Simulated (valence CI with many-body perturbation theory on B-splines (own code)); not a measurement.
## Hyperfine factors and g values of Sg⁹²⁺

Computed by valence CI with perturbative core correlation (CI+MBPT): four valence electrons over a frozen Dirac-Fock core [Ne], a basis of 11 s, 11 p, 10 d, 8 f, 5 g, 2 h functions for each j, with the one-electron correlation potential Σ1, the two-electron term Σ2, the three-electron term Σ3, Breit, model QED; selected CI, second order for the rest, scaled by the run's own slope (own B-spline code, finite nucleus).

No measured spectrum was set against this ion. As an estimate, large intervals hold to a few tenths of a per cent, small ones and those within an open d or f shell to about a per cent. Among the levels kept, up to 700 cm⁻¹ of a level comes from second order outside the variational space, and about a tenth of that is noise between levels of different J, which matters for small intervals.

A/g_I is the dipole constant over the nuclear g factor μ/I (μ in nuclear magnetons, uniformly magnetised nucleus), B/Q the quadrupole constant per barn. Both hold the static response of the core; the bare values leave it out. Large factors of s and p1/2 electrons are usually good to 5 to 10 %; those of open d and f shells near neutrality can be off by tens of per cent, and small factors of p3/2, d and f electrons come from cancelling terms and can be off by a factor of two or in sign, in half-filled shells by more. B is blank for J = 1/2, where it vanishes, and for nearly pure S terms. Energies count from the lowest level. Levels with J = 0 are left out.

Levels are named by their leading jj configuration (3d3/2^4 stands for four electrons in 3d with j = 3/2), which in mixed levels can hold well under half, so a name can repeat and another be missing. Letters in brackets count levels of one name in rising energy.

```tsv
Level	E (eV)	g	A/g_I (MHz)	A/g_I bare	B/Q (MHz/b)	B/Q bare
(3s^2 3p1/2 3p3/2) J=1	2183.8	1.474	-3560000	-3510000	876000	868000
(3s^2 3p1/2 3p3/2) J=2	2196.3	1.135	5110000	5040000	1710000	1690000
(3s 3p1/2^2 3p3/2) J=2	2494.9	1.455	1.15e+07	1.13e+07	1670000	1650000
(3s 3p1/2^2 3p3/2) J=1	2527.3	1.020	-8250000	-8100000	701000	696000
(3s^2 3p1/2 3d3/2) J=2	2531.5	0.753	5050000	5000000	395000	401000
(3s^2 3p1/2 3d3/2) J=1	2619.0	0.912	-6000000	-5880000	400000	399000
(3s 3p1/2^2 3d3/2) J=1	2851.0	0.460	-1.07e+07	-1.05e+07	161000	164000
(3s 3p1/2^2 3d3/2) J=2	2863.9	1.079	1.15e+07	1.13e+07	318000	324000
(3s^2 3p1/2 3d5/2) J=2	2988.1	1.264	-2760000	-2710000	256000	258000
(3s^2 3p1/2 3d5/2) J=3	2992.5	1.081	3140000	3110000	290000	292000
(3s 3p1/2^2 3d5/2) J=3	3300.4	1.309	7590000	7480000	282000	284000
(3s 3p1/2^2 3d5/2) J=2	3324.5	1.031	-7270000	-7130000	231000	233000
(3s^2 3p3/2^2) J=2	4395.4	1.301	792000	784000	47500	47000
(3s 3p1/2 3p3/2^2) J=2 [a]	4658.6	1.491	5880000	5780000	125000	124000
(3s 3p1/2 3p3/2^2) J=3	4690.4	1.289	1.05e+07	1.03e+07	95500	94900
(3s 3p1/2 3p3/2^2) J=2 [b]	4719.7	1.105	2010000	1990000	-5860	-5460
(3s 3p1/2 3p3/2^2) J=1 [a]	4725.5	1.215	5110000	5030000	-1070000	-1060000
(3s 3p1/2 3p3/2^2) J=1 [b]	4751.9	1.302	1.10e+07	1.08e+07	1020000	1020000
(3s^2 3p3/2 3d3/2) J=3	4777.9	1.053	1090000	1080000	1980000	1970000
(3s^2 3p3/2 3d3/2) J=1	4799.1	1.130	1300000	1290000	-923000	-916000
(3s^2 3p3/2 3d3/2) J=2	4802.6	1.038	-618000	-591000	-80400	-79700
(3s 3p1/2 3p3/2 3d3/2) J=2 [a]	4989.8	1.067	2280000	2250000	-112000	-112000
(3s 3p1/2 3p3/2 3d3/2) J=1 [a]	5000.3	1.073	3500000	3450000	-791000	-788000
(3s 3p1/2 3p3/2 3d3/2) J=3 [a]	5009.5	1.091	6610000	6510000	764000	760000
(3s 3p1/2 3p3/2 3d3/2) J=4	5037.4	1.111	8290000	8170000	1950000	1940000
(3s 3p1/2 3p3/2 3d3/2) J=2 [b]	5041.0	1.251	6400000	6300000	-89900	-91600
(3s 3p1/2 3p3/2 3d3/2) J=2 [c]	5056.0	0.898	5710000	5630000	-602000	-594000
(3s 3p1/2 3p3/2 3d3/2) J=3 [b]	5073.5	1.086	4970000	4910000	1260000	1250000
(3s 3p1/2 3p3/2 3d3/2) J=1 [b]	5082.4	1.257	1.65e+07	1.62e+07	552000	549000
(3s 3p1/2 3p3/2 3d3/2) J=3 [c]	5085.2	1.057	3020000	2990000	1630000	1620000
(3s 3p1/2 3p3/2 3d3/2) J=1 [c]	5087.3	1.108	1.59e+07	1.56e+07	413000	411000
(3s 3p1/2 3p3/2 3d3/2) J=2 [d]	5096.0	1.215	1270000	1260000	989000	978000
(3s 3p1/2 3p3/2 3d3/2) J=2 [e]	5127.4	0.981	-767000	-737000	99000	102000
(3s 3p1/2 3p3/2 3d3/2) J=1 [d]	5135.7	0.994	-2750000	-2690000	-670000	-667000
```

Time and hardware: the run behind this needed 2.2 min of wall time on one thread of AMD EPYC 7R43 (Zen 3). The host was shared with other jobs, which can slow a run.
